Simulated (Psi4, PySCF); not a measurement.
F2 (SMILES FF), singlet, at a GFN2-xTB geometry, atoms displaced at random by about 0.03 Å a coordinate. Base run: TPSS/def2-TZVP, gradient in PySCF.

The PySCF input:
```python
from pyscf import gto, scf, dft

mol = gto.Mole()
mol.atom = '''
    F     0.008524   -0.062576   -0.704646
    F     0.022453    0.000361    0.704719
'''
mol.basis = 'def2-tzvp'
mol.charge = 0
mol.spin = 0
mol.verbose = 4
mol.build()

mf = dft.RKS(mol)
mf.xc = 'tpss'
mf.kernel()
g = mf.nuc_grad_method()
grad = g.kernel()
```

Programs used: Psi4, PySCF; a row that names a program was run with it.

The coordinate followed is x of atom 1.

Variants of this job, named by their change:

```tsv
change	dE/dx (Eh/bohr)	net force (Eh/bohr)
base	0.000031	0.000000
grids.level = 0; grid_response = on	-0.000118	0.000000
grids.level = 1; grid_response = off	0.000028	0.000000
grids.level = 0; grid_response = off	-0.000165	0.000000
grids.level = 1; grid_response = on	0.000029	0.000000
code = psi4	0.000029	0.000000
grids.level = 5; grid_response = off	0.000029	0.000000
finite difference step (bohr) = 0.2; conv_tol = 1e-11	0.000002	-
density fitting = on; auxbasis_response = off	0.000044	0.000000
finite difference step (bohr) = 1e-4; conv_tol = 1e-11	0.000027	-
conv_tol = 1e-4	0.000031	0.000000
finite difference step (bohr) = 1e-5; conv_tol = 1e-11	0.000027	-
```

The net force is zero for an exact gradient. In F2 it also vanishes by symmetry, since the two atoms are alike, so a zero here doesn't show that a gradient is accurate: the rows at grid level 0 have it too, with dE/dx of the wrong sign.
